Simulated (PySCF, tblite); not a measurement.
Isomers of C2H7NSSi2. Computed with GFN2-xTB (tblite): harmonic, unscaled wavenumbers at the GFN2-xTB geometry, gas phase. The method is semi-empirical: single wavenumbers can be off by several per cent or more. Modes of hydrogen on silicon and sulfur can be 10 to 20 % off. One conformer each.

Electronic energies: PBE0/pcSseg-1 single points on the GFN2-xTB geometries (PySCF, gas phase).

```csv
SMILES,"electronic energy, lowest = 0 (kJ/mol)"
C#C[SiH2]S[SiH2]N,58.2
C[Si@@]([SiH3])(S)C#N,0.0
N#C[SiH2]CS[SiH3],78.2
```

Problem. How do GFN2-xTB zero-point energies change the relative energies?

Solution. 
```
               SMILES  ZPE (kJ/mol)  of it from modes above 1550 cm⁻¹  electronic (kJ/mol)  with ZPE, lowest = 0 (kJ/mol)  lowest mode (cm⁻¹)  rings
C[Si@@]([SiH3])(S)C#N         204.7                             123.6                  0.0                            0.0                  32      0
    C#C[SiH2]S[SiH2]N         207.2                             129.9                 58.2                           60.7                  31      0
    N#C[SiH2]CS[SiH3]         202.5                             118.8                 78.2                           76.0                  36      0
```

The zero-point energies span 4.7 kJ/mol, from `N#C[SiH2]CS[SiH3]` to `C#C[SiH2]S[SiH2]N`. The order is unchanged.

Problem. And how do the electronic energies of GFN2-xTB itself compare?

Solution. `C[Si@@]([SiH3])(S)C#N` 103.4; `C#C[SiH2]S[SiH2]N` 0.0; `N#C[SiH2]CS[SiH3]` 69.9 kJ/mol, lowest = 0. Against the energies above, taken from the same isomer `C[Si@@]([SiH3])(S)C#N`, the largest difference is 161.6 kJ/mol.

Problem. What do entropy and thermal enthalpy add at 298.15 K and 1 bar (rigid rotor, harmonic oscillator, one conformer each)?

Solution. 
| SMILES | point group | symmetry number | S (J/(mol K)) | H − H(0) (kJ/mol) | ZPE + H − H(0) − TS (kJ/mol) |
| --- | --- | --- | --- | --- | --- |
| C[Si@@]([SiH3])(S)C#N | C1 | 1 | 447.7 | 32.40 | 103.6 |
| C#C[SiH2]S[SiH2]N | C1 | 1 | 429.6 | 30.35 | 109.5 |
| N#C[SiH2]CS[SiH3] | Cs | 1 | 425.3 | 29.24 | 105.0 |

Wall time of the runs with 13 atoms in the input: PBE0/pcSseg-1 NMR shielding in PySCF (3 runs), 21 to 60 s each. They ran on one thread of various Arm Neoverse and Intel Xeon processors. Each time covers all that its run computed. The hosts were shared with other jobs.
